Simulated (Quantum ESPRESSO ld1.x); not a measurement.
Results of a calculation; reference values are marked as such.
Ac IV, 86 electrons, occupied as [Xe] 4f14 5d10 6p6 7p2 (not the ground configuration). Code: ld1.x of Quantum ESPRESSO 7.5. Model: Dirac Kohn-Sham, BLYP, spin-unpolarised, spherical densities, point nucleus; open shells fill j = l - 1/2 first.

Radial electron density D(r) = 4 pi r^2 rho(r):

r (bohr),D(r) (e/bohr)
0.001715,38.90
0.002342,55.84
0.003226,77.53
0.004442,101.5
0.006069,122.5
0.008357,134.8
0.01142,133.1
0.01572,122.4
0.02165,121.5
0.02958,143.7
0.04074,169.4
0.05565,159.6
0.07664,137.2
0.1055,156.8
0.1442,153.6
0.1986,103.2
0.2735,111.4
0.3736,100.5
0.5145,49.08
0.7028,34.96
0.9679,22.18
1.333,9.801
1.821,5.326
2.508,2.025
3.453,1.007
4.718,0.4099
6.497,0.04240
8.876,0.0007965

D(r) has 4 maxima, at r = 0.00935, 0.0441, 0.123, 0.308 bohr, and minima at 0.0189, 0.0779, 0.220 bohr, inside which lie 2.05, 10.92, 30.19 electrons.

The calculation behind this took 2 s of wall time on one thread (processor not recorded).
